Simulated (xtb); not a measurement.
The xtb input:
```
$ xtb mol.xyz --gfn 2 --chrg 1 --alpb ch2cl2 --json

# file mol.xyz
4

Si    -0.94269567     0.01012546    -0.02707879
Cl     0.98099277    -0.01053681     0.02817887
H     -1.72598901     1.23865864    -0.06654742
H     -1.75314884    -1.20128934    -0.03339030
```

Problem. What is the computed total energy (GFN2-xTB with ALPB(ch2cl2) run with xtb)?

Solution. -6.9647 Eh

Problem. What is the computed HOMO-LUMO gap (GFN2-xTB with ALPB(ch2cl2))?

Solution. 3.95 eV

Problem. Predict the partial charges in atom order from GFN2-xTB with ALPB(ch2cl2).

Solution. Si1 0.56, Cl2 0.17, H3 0.13, H4 0.13
